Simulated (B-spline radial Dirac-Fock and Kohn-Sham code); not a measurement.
## Binding energies of Po⁺ in different valence configurations

Method: Dirac-Fock (average of configuration) total-energy differences with a finite nucleus, the Breit interaction including its frequency dependence, and self-energy and vacuum-polarisation corrections. Computed with a radial B-spline solver. No correlation.

Reference: the tabulated ground configuration [Xe] 4f14 5d10 6s2 6p3, with 2s 16951.2 eV, 2p1/2 16254.9 eV, 3s 4178.4 eV, 3p3/2 3315.6 eV, 3d5/2 2697.8 eV, 4p1/2 875.6 eV, Kα1 79284.8 eV, Kβ1 89796.1 eV, Lα1 11129.1 eV, Lβ2 13336.2 eV.

Shifts from the reference in eV.

```tsv
configuration	average energy	2s	2p1/2	3s	3p3/2	3d5/2	4p1/2	Kα1	Kβ1	Lα1	Lβ2
[Xe] 4f14 5d10 6s1 6p4	+12.45	+1.80	+1.91	+1.80	+1.89	+1.89	+1.95	-0.02	-0.04	-0.01	-0.01
```
